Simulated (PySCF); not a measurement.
2,2-difluorooxete (C3H2F2O), SMILES O1C=CC1(F)F. Heavy atoms are numbered as in [F:1][C:2]1([F:3])[CH:4]=[CH:5][O:6]1. Hydrogens are named by the atom that carries them.

Geometry optimised at B3LYP-D3(BJ)/def2-SVP.

The numbers are results of PBE0/pcSseg-1 (PySCF), not measurements.

GIAO shieldings, no solvent; atoms alike by connectivity are averaged. δ = σ(ref) − σ: ¹⁹F against CFCl3 (σ = 167.2 ppm); ¹³C against TMS (σ = 186.3 ppm); ¹⁷O against H2O (σ = 334.2 ppm); ¹H against TMS (σ = 31.56 ppm), references at their B3LYP-D3(BJ)/def2-TZVP geometries, non-relativistic.

| atoms | nucleus | count | δ (ppm) |
|---|---|---|---|
| F1 | ¹⁹F | 2 | -107.9 |
| C5 (CH) | ¹³C | 1 | 173.9 |
| C2 | ¹³C | 1 | ___ |
| C4 (CH) | ¹³C | 1 | 116.4 |
| O6 | ¹⁷O | 1 | ___ |
| H on C5 | ¹H | 1 | ___ |
| H on C4 | ¹H | 1 | 6.12 |

**Question.** What belongs in the gaps? (Estimate from the structure and the level; the computed values follow.)

**Answer.** 
- H on C5, δ (ppm): 7.68
- O6, δ (ppm): 227.0
- C2, δ (ppm): 132.8
